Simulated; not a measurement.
Species: the uranium ion U12+. Configuration: [Kr] 4d10 4f14 5s2 5p5 5d10 6s2 6p1 (not the ground configuration).

Method: scalar-relativistic Kohn-Sham, PBEsol, spin-polarised, spherical densities, finite nucleus; open shells are filled with parallel spins first (spin-orbit coupling, left out, can overturn this in heavy ions); Fermi nuclear charge, rms radius 5.8571 fm; computed with a radial shooting solver on a logarithmic mesh with Libxc functionals.

Energy parts (Ry):
total: -55823.5773
kinetic: 65564.5002
electron-nucleus: -140090.3718
Hartree: 19617.1717
exchange-correlation: -914.8773

Orbitals (lengths in bohr, moments of r in powers of bohr; r(90%) holds 90 % of the orbital's charge):
| orbital | occ. | eigenvalue (Ry) | <r^2> | r(90%) | <r> |
|---|---|---|---|---|---|
| 1s up | 1 | -8531.992 | 0.0002621 | 0.0253 | 0.01366 |
| 1s down | 1 | -8531.966 | 0.0002621 | 0.0253 | 0.01366 |
| 2s up | 1 | -1607.425 | 0.003915 | 0.0896 | 0.05734 |
| 2s down | 1 | -1607.411 | 0.003915 | 0.0896 | 0.05734 |
| 2p up | 3 | -1339.188 | 0.003497 | 0.0874 | 0.05340 |
| 2p down | 3 | -1339.167 | 0.003497 | 0.0874 | 0.05340 |
| 3s up | 1 | -416.7812 | 0.02507 | 0.217 | 0.1479 |
| 3s down | 1 | -416.7647 | 0.02507 | 0.217 | 0.1479 |
| 3p up | 3 | -342.2639 | 0.02686 | 0.228 | 0.1521 |
| 3p down | 3 | -342.2457 | 0.02686 | 0.228 | 0.1521 |
| 3d up | 5 | -277.3240 | 0.02236 | 0.214 | 0.1383 |
| 3d down | 5 | -277.3064 | 0.02236 | 0.214 | 0.1383 |
| 4s up | 1 | -116.9017 | 0.1156 | 0.458 | 0.3202 |
| 4s down | 1 | -116.8753 | 0.1156 | 0.458 | 0.3202 |
| 4p up | 3 | -92.51759 | 0.1349 | 0.498 | 0.3447 |
| 4p down | 3 | -92.48994 | 0.1348 | 0.497 | 0.3447 |
| 4d up | 5 | -67.90082 | 0.1470 | 0.529 | 0.3575 |
| 4d down | 5 | -67.87021 | 0.1469 | 0.528 | 0.3574 |
| 4f up | 7 | -41.82219 | 0.1460 | 0.547 | 0.3533 |
| 4f down | 7 | -41.78929 | 0.1458 | 0.547 | 0.3531 |
| 5s up | 1 | -36.77421 | 0.4868 | 0.930 | 0.6604 |
| 5s down | 1 | -36.67038 | 0.4867 | 0.930 | 0.6604 |
| 5p up | 3 | -29.06205 | 0.6083 | 1.04 | 0.7372 |
| 5p down | 2 | -28.95776 | 0.6083 | 1.04 | 0.7373 |
| 5d up | 5 | -20.80970 | 0.8014 | 1.21 | 0.8431 |
| 5d down | 5 | -20.70774 | 0.8007 | 1.21 | 0.8429 |
| 6s up | 1 | -15.49935 | 1.839 | 1.79 | 1.289 |
| 6s down | 1 | -15.37454 | 1.835 | 1.79 | 1.287 |
| 6p up | 1 | -12.95342 | 2.331 | 2.01 | 1.450 |
| 6p down | 0 | -12.81956 | 2.335 | 2.02 | 1.451 |

The highest occupied level is 6p up at -176.24 eV. The spin density at the nucleus is -24.95 e/bohr^3 (1s -11.63, 2s 3.36, 3s 3.74, 4s 2.18, 5s -6.40, 6s -16.20).

The calculation behind this needed 0.31 s of wall time on one thread (processor not recorded).
